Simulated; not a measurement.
Isolated molecules relaxed with PBE0-D4/def2-TZVP; ΔE leaves out vibrations. CCSD(T)/CBS adds triple-zeta CCSD(T) − MP2 to the extrapolated MP2 energy (def2 sets, frozen cores). Functionals use def2-TZVPP. B3LYP here is the variant with VWN-RPA as its local correlation; programs differ in this. Elements past krypton have def2 core potentials. For I, Sn outer-core shells are correlated without core-valence functions, which leaves a few kJ/mol of doubt a bond. One conformer a species, not always the lowest.

`[F][Sn]([F])([I])[I]` + `CO[SiH3]` → `[F][SnH]([F])[I]` + `[SiH3]OCI`  (redistribution)

`[F][Sn]([F])([I])[I]`:

```xyz
5

F     1.574    1.097    0.323
Sn    0.035    0.048   -0.045
F    -0.390    0.522   -1.833
I     0.702   -2.493    0.025
I    -1.921    0.827    1.529
```

`CO[SiH3]`:

```xyz
9

C    -0.623   -0.880    0.831
O    -0.286   -0.554   -0.497
Si    0.573    0.791   -0.881
H     0.272   -1.020    1.450
H    -1.186   -1.815    0.822
H    -1.246   -0.104    1.290
H     0.729    0.784   -2.354
H     1.908    0.776   -0.219
H    -0.141    2.023   -0.442
```

`[F][SnH]([F])[I]`:

Z-matrix (Å, degrees):
```
Sn
F 1 1.902
I 1 2.630 2 107.8
F 1 1.902 2 103.0 3 113.9
H 1 1.692 2 109.2 3 -130.2
```

`[SiH3]OCI`:

Cartesian coordinates in Å:
```
Si -0.693 -0.863 -0.802
O -0.366 -0.244 0.707
C 0.407 0.855 0.943
I 2.525 0.554 0.472
H 0.414 -1.728 -1.271
H -1.935 -1.649 -0.634
H -0.894 0.262 -1.753
H 0.135 1.719 0.335
H 0.407 1.093 2.003
```

| level | ΔE (kJ/mol) |
| --- | --- |
| r2SCAN-D4 | 137.5 |
| ωB97X-V | 138.9 |
| r2SCAN | 137.5 |
| B3LYP | 139.2 |
| MP2/def2-TZVPP | 140.5 |
| CCSD(T)/def2-TZVPP | 133.5 |
| HF/def2-QZVPP | 156.1 |
| MP2/def2-QZVPP | 146.8 |

(1) What does CCSD(T)/CBS give? (Estimate.)

Largest T1 diagnostic among the species: 0.013.

## Answers

(1) The calculation gave: +143.2 kJ/mol. The listed levels differ from it by -5.7, -4.3, -5.7, -4.0, -2.7, -9.7, 12.9, 3.6 kJ/mol.

In def2-TZVPP, CCSD(T) changes the Hartree–Fock value by −20.6 kJ/mol (the triples alone add −3.4 kJ/mol) and MP2 changes it by −13.6 kJ/mol. From PBE to PBE0 (25 % exact exchange), in def2-TZVPP and without D4, ΔE moves by +7.3 kJ/mol.

CCSD(T)/CBS has its own doubt, a few kJ/mol and more with outer-core shells, so smaller differences from it don't rank the levels.

Wall times of runs on species here (5 to 9 atoms): PBE0-D4/def2-TZVPP single point (4 runs), 2.6 to 3.4 s each on 2 to 4 threads; r2SCAN-D4/def2-TZVPP single point (4 runs), 4 to 4.4 s each on 2 to 4 threads; wB97X-V/def2-TZVPP single point (4 runs), 6 to 8 s each on 2 to 4 threads; MP2/def2-QZVPP single point (3 runs), 12 to 16 s each on 2 to 4 threads; CCSD(T)/def2-TZVPP single point (4 runs), 2.4 s to 2.3 min each on 2 to 4 threads, plus one NVIDIA H100 GPU for one of the runs; PBE0-D4/def2-TZVP vibrational analysis (3 runs), 65 to 81 s each on 2 to 4 threads. They ran on various AMD EPYC and Arm Neoverse processors (where recorded). Some hosts and some GPUs were shared, so the times are rough. The program was a development build.
